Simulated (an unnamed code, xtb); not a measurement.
**Isomers of C2HNSn in order of energy**

3 gas-phase structures of C2HNSn, found in a search over its isomers (lower ones may exist). Each was relaxed with GFN2-xTB:

A. `N=C=[C]=[Sn]`, a singlet
B. `N#C[CH]=[Sn]`, a singlet
C. `C#C[N]=[Sn]`, a singlet

Q: Make a reasoned guess at their ranking by r2SCAN-D4/def2-SVP single-point energy.

A: Calculated order at r2SCAN-D4/def2-SVP: B (0.0), A (20.8), C (31.4) kJ/mol.

Energies above the lowest of each column, in kJ/mol; the last columns are at PBE0-D3(BJ)/def2-SVP geometries:

```json
{"structure": "B", "GFN2-xTB": "73.9", "HF/STO-3G": "0.0", "r2SCAN-D4/def2-SVP": "0.0", "PBE0-D3(BJ)/def2-SVP": "0.0", "CCSD(T)/def2-TZVPP": "0.0"}
{"structure": "A", "GFN2-xTB": "69.4", "HF/STO-3G": "174.3", "r2SCAN-D4/def2-SVP": "20.8", "PBE0-D3(BJ)/def2-SVP": "37.1", "CCSD(T)/def2-TZVPP": "62.0"}
{"structure": "C", "GFN2-xTB": "0.0", "HF/STO-3G": "35.1", "r2SCAN-D4/def2-SVP": "31.4", "PBE0-D3(BJ)/def2-SVP": "43.4", "CCSD(T)/def2-TZVPP": "53.5"}
```

CCSD(T)/def2-TZVPP puts B lowest; GFN2-xTB picks C. CCSD(T)/def2-TZVPP orders those it was run on as B (0.0), C (53.5), A (62.0) kJ/mol. Large T1 diagnostics make some coupled-cluster values less sure. Atoms past krypton carry core potentials in the def2 sets, without spin–orbit terms.

Programs: unnamed code, xtb 6.7.1.

Wall time of the runs with 5 atoms in the input: unnamed code (15 runs), 0.97 s to 2.8 min each. They ran on one thread of Arm Neoverse N1. The times give a sense of scale. The hosts were shared, so the times are rough. The unnamed code was a development build.
